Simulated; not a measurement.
A geometry optimisation was started from the structure below. [TiF3]+, multiplicity 1.

```xyz
4

Ti    -0.1243     0.1683     0.3899
F     -1.2705    -0.9117    -0.1252
F      0.0107     1.3688    -0.7374
F      1.3841    -0.6254     0.4727
```
Charge +1, spin multiplicity 1.

Does this structure survive relaxation with PBE0/def2-TZVP, unrestricted, and what comes out?

After 5 energy evaluations the energy has fallen by 1.73 kcal/mol and the intended bonds are there, in a shape that is pyramidal, angles summing to 338°. The end point (C3v): minimum.

Final distances Ti1–F2 1.687 Å, Ti1–F3 1.687 Å, Ti1–F4 1.687 Å; angles at Ti1 113, 113, 113°.

No other multiplicity that converged ends lower. At the end point <S²> = 0.00. Bonds are judged by distance (1.2 times the sum of covalent radii, 1.32 for bridging hydrogen, 1.5 where pieces are held stiffly; atoms across a flat four-ring of two O, N, S or halogen bridges, and doubly bridged s-block atoms, are not joined).
